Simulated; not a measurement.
Polarisability of the lanthanum ion La4+, [Kr] 4d10 5s2 5p5, at imaginary frequency. All-electron calculation, scalar-relativistic Kohn-Sham, exchange-only LDA, spin-polarised, spherical densities, finite nucleus; open shells are filled with parallel spins first (spin-orbit coupling, left out, can overturn this in heavy ions); Fermi nuclear charge, rms radius 4.855 fm. Program: a radial shooting solver on a logarithmic mesh with Libxc functionals. Response by self-consistent Sternheimer equations with the Hartree and adiabatic exchange-only LDA kernel, the relativistic mass of each level held fixed and spin-orbit coupling left out.

| w (hartree) | alpha1(iw) (bohr^3) |
|---|---|
| 0.00266 | 6.257 |
| 0.0143 | 6.256 |
| 0.0360 | 6.250 |
| 0.0697 | 6.231 |
| 0.118 | 6.183 |
| 0.186 | 6.077 |
| 0.280 | 5.864 |
| 0.413 | 5.468 |
| 0.605 | 4.799 |
| 0.892 | 3.822 |
| 1.35 | 2.663 |
| 2.12 | 1.594 |
| 3.59 | 0.8122 |
| 6.94 | 0.3179 |
| 17.5 | 0.07269 |

Static values: alpha1 = 6.257 bohr^3 (0.9272 angstrom^3; uncoupled 10.68). C6 = 34.78, triple-dipole C9 = 156.1 atomic units. One-pole (London) frequency 4 C6 / (3 alpha1^2) = 1.184 hartree, against 2.026 for minus the highest occupied eigenvalue.

Timing: the calculation behind this took 1.4 s of wall time on one thread (processor not recorded).
